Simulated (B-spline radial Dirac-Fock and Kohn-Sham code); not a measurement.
**Two-hole binding energies of Sg**

System: the free seaborgium atom, 1s2 2s2 2p6 3s2 3p6 3d10 4s2 4p6 4d10 4f14 5s2 5p6 5d10 5f14 6s2 6p6 6d4 7s2 (predicted ground configuration).

Calculated with a radial B-spline solver, using multi-electron Dirac-Fock with separately optimised hole states, Breit and Lamb-shift corrections added in first order. U is the two-hole binding energy less the two single-hole energies, the effective repulsion of the holes after relaxation. Each two-hole energy is an average over J within one jj subconfiguration.

| holes | E(a) (eV) | E(b) (eV) | E(ab) (eV) | U (eV) |
| --- | --- | --- | --- | --- |
| 1s⁻² | 164741.9 | 164741.9 | 332199.2 | 2715.4 |
| 1s⁻¹ 3d5/2⁻¹ | 164741.9 | 5299.9 | 170198.7 | 156.8 |
| 2s⁻¹ 3p3/2⁻¹ | 32824.5 | 6365.7 | 39336.0 | 145.9 |
| 2p1/2⁻¹ 3p3/2⁻¹ | 31792.2 | 6365.7 | 38313.6 | 155.8 |
| 2p1/2⁻¹ 3d5/2⁻¹ | 31792.2 | 5299.9 | 37250.4 | 158.3 |
| 2p3/2⁻¹ 3s⁻¹ | 23923.1 | 8734.1 | 32816.3 | 159.1 |
| 3p1/2⁻² | 8257.6 | 8257.6 | 16649.2 | 133.9 |
| 3p3/2⁻² | 6365.7 | 6365.7 | 12830.6 | 99.2 |
| 3d5/2⁻² | 5299.9 | 5299.9 | 10715.1 | 115.3 |
| 4d3/2⁻¹ 4d5/2⁻¹ | 1345.2 | 1254.6 | 2640.9 | 41.2 |
| 4d5/2⁻² | 1254.6 | 1254.6 | 2549.0 | 39.9 |
| 4f5/2⁻² | 793.6 | 793.6 | ? | ? |
| 5p1/2⁻² | 510.0 | 510.0 | 1044.7 | 24.7 |
| 5p1/2⁻¹ 5p3/2⁻¹ | 510.0 | 367.9 | 898.9 | 21.1 |

Q: Give the missing two-hole energy and U.

A: E(ab) = 1630.7 eV and U = 43.5 eV.
